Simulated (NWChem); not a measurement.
|  | SMILES | formula | geometry optimised at |
|---|---|---|---|
| A | C(O[SiH3])=C | C2H6OSi | PBE0/def2-SVP |
| B | [Cr]([Cl])([Cl])(=[O])=[O] | CrO2Cl2 | PBE0/def2-SVP |
| C | [Br][Pb][NH2] | PbNH2Br, singlet | PBE0/def2-SVP |
| D | C=CBr | C2H3Br | B3LYP/6-31G* (spherical d) |

### Question
Rank by dipole moment, lowest first, as NWChem gives it at B3PW91/def2-SVP; def2 core potentials past Kr. Flexible species stand in one conformer each, which need not be the lowest.

### Answer
B (0.58 D), A (1.15 D), D (1.43 D), C (4.12 D)
